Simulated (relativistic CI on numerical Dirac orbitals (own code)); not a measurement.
Forbidden transitions in Bk48+

Method of calculation: Dirac-Coulomb-Breit CI, KLI orbitals optimised for each configuration, model QED, unscaled Slater integrals (own radial code, finite nucleus).

Configuration list (outside the closed core [Ar] 3d10): 4s²4p⁶4d¹⁰4f³, 4s²4p⁶4d⁹4f⁴, 4s²4p⁶4d¹⁰4f²5s, 4s²4p⁵4d¹⁰4f⁴, 4s²4p⁶4d¹⁰4f²5p, 4s²4p⁶4d¹⁰4f5s², 4s²4p⁴4d¹⁰4f⁵, 4s4p⁶4d¹⁰4f⁴, 4s²4p⁶4d¹⁰4f5s5p, 4s²4p⁶4d⁹4f³5s, 4s²4p⁶4d¹⁰4f²5d, 4s²4p⁶4d¹⁰4f5p², 4s²4p⁶4d⁹4f²5s², 4s²4p⁶4d¹⁰4f5s5d, 4s²4p⁶4d¹⁰4f²5f, 4s²4p⁶4d⁹4f³5p, 4p⁶4d¹⁰4f⁵, 4s²4p⁶4d¹⁰4f5p5d, 4s²4p⁶4d¹⁰4f²5g, 4s²4p⁶4d¹⁰4f²6s, 4s²4p⁶4d¹⁰4f5d², 4s²4p⁵4d¹⁰4f³5s, 4s²4p⁵4d¹⁰4f²5s², 4s²4p⁶4d¹⁰4f²6p, 4s²4p⁶4d¹⁰4f²6d, 4s²4p⁶4d¹⁰4f²6g, 4s4p⁶4d¹⁰4f²5s², 4s²4p⁶4d¹⁰4f²7s, 4p⁶4d¹⁰4f⁴5s. Levels of other configurations are missing.

| λ vac (Å) | Lower | Upper | Type | A (s⁻¹) | gf | Branching (%) |
| --- | --- | --- | --- | --- | --- | --- |
| 462.59 | 4s²4p⁶4d¹⁰4f³ ⁴I°11/2 [4] | 4s²4p⁶4d¹⁰4f³ ²H°11/2 [21] | M1 | 1.63e+04 | 6.26e-06 | 23.3 |
| 466.04 | 4s²4p⁶4d¹⁰4f³ ²K°13/2 [6] | 4s²4p⁶4d¹⁰4f³ ²I°13/2 [28] | M1 | 1.66e+04 | 7.56e-06 | 40.2 |
| 474.85 | 4s²4p⁶4d¹⁰4f³ ⁴D°5/2 [13] | 4s²4p⁶4d¹⁰4f³ ²F°7/2 [32] | M1 | 4.89e+04 | 1.32e-05 | 68.5 |
| 524.84 | 4s²4p⁶4d¹⁰4f³ ²K°15/2 [10] | 4s²4p⁶4d¹⁰4f³ ²L°17/2 [29] | M1 | 3.62e+04 | 2.69e-05 | 95.9 |
| 550.97 | 4s²4p⁶4d¹⁰4f³ ⁴D°5/2 [13] | 4s²4p⁶4d¹⁰4f³ ²F°5/2 [31] | M1 | 6.49e+04 | 1.77e-05 | 38.1 |
| 553.17 | 4s²4p⁶4d¹⁰4f³ ²G°9/2 [5] | 4s²4p⁶4d¹⁰4f³ ²H°11/2 [21] | M1 | 4.44e+04 | 2.44e-05 | 63.7 |
| 560.44 | 4s²4p⁶4d¹⁰4f³ ⁴I°9/2 [1] | 4s²4p⁶4d¹⁰4f³ ²G°9/2 [5] | M1 | 5.63e+04 | 2.65e-05 | 99.3 |
| 579.21 | 4s²4p⁶4d¹⁰4f³ ⁴I°11/2 [4] | 4s²4p⁶4d¹⁰4f³ ⁴I°13/2 [17] | M1 | 1.31e+05 | 9.24e-05 | 91.5 |
| 586.54 | 4s²4p⁶4d¹⁰4f³ ²G°9/2 [5] | 4s²4p⁶4d¹⁰4f³ ²H°9/2 [18] | M1 | 7.97e+04 | 4.11e-05 | 64.8 |
| 607.78 | 4s²4p⁶4d¹⁰4f³ ⁴S°3/2 [8] | 4s²4p⁶4d¹⁰4f³ ⁴S°3/2 [22] | M1 | 8.98e+04 | 1.99e-05 | 80.6 |
| 632.05 | 4s²4p⁶4d¹⁰4f³ ⁴G°7/2 [11] | 4s²4p⁶4d¹⁰4f³ ⁴G°9/2 [25] | M1 | 7.00e+04 | 4.19e-05 | 70.6 |
| 637.82 | 4s²4p⁶4d¹⁰4f³ ²K°13/2 [6] | 4s²4p⁶4d¹⁰4f³ ⁴I°15/2 [19] | M1 | 3.66e+04 | 3.57e-05 | 56.3 |
| 653.22 | 4s²4p⁶4d¹⁰4f³ ⁴F°5/2 [7] | 4s²4p⁶4d¹⁰4f³ ⁴F°7/2 [20] | M1 | 7.01e+04 | 3.59e-05 | 70.7 |
| 668.72 | 4s²4p⁶4d¹⁰4f³ ⁴G°5/2 [3] | 4s²4p⁶4d¹⁰4f³ ⁴D°5/2 [13] | M1 | 3.14e+04 | 1.26e-05 | 55.1 |
| 678.92 | 4s²4p⁶4d¹⁰4f³ ²I°11/2 [15] | 4s²4p⁶4d¹⁰4f³ ⁴G°11/2 [26] | M1 | 3.75e+04 | 3.11e-05 | 63.0 |
| 699.13 | 4s²4p⁶4d¹⁰4f³ ⁴I°9/2 [1] | 4s²4p⁶4d¹⁰4f³ ⁴I°11/2 [4] | M1 | 8.79e+04 | 7.73e-05 | 100.0 |
| 719.44 | 4s²4p⁶4d¹⁰4f³ ²D°3/2 [2] | 4s²4p⁶4d¹⁰4f³ ⁴S°3/2 [8] | M1 | 4.09e+04 | 1.27e-05 | 95.4 |
| 733.08 | 4s²4p⁶4d¹⁰4f³ ²D°3/2 [2] | 4s²4p⁶4d¹⁰4f³ ⁴F°5/2 [7] | M1 | 4.26e+04 | 2.06e-05 | 92.7 |
| 785.99 | 4s²4p⁶4d¹⁰4f³ ⁴G°5/2 [3] | 4s²4p⁶4d¹⁰4f³ ⁴G°7/2 [11] | M1 | 5.38e+04 | 3.98e-05 | 96.4 |
| 799.42 | 4s²4p⁶4d¹⁰4f³ ²K°15/2 [10] | 4s²4p⁶4d¹⁰4f³ ⁴I°15/2 [19] | M1 | 2.79e+04 | 4.28e-05 | 42.9 |

Terms are leading LS components. Brackets give the number of a level in order of energy, since labels repeat. The list gives strong lines, with weight on those to low levels, among the lowest 400 of 9933 levels, so that lines to higher ones, which can be the strongest, are missing. Levels whose partners in the same complex of configurations lie outside the list can be far off, and so can their lines. Rates are taken at the computed energies, electric ones in the length gauge.

At this charge energies of transitions that change n are usually good to better than 1 %, and those within a shell (Δn = 0) to a few per cent.

LS names give the leading component of a level, which can be under half, so a name can repeat, a term be missing and a line seem to break the LS rules.

Run time: the calculation behind this needed 20 s of wall time on one thread (processor not recorded).
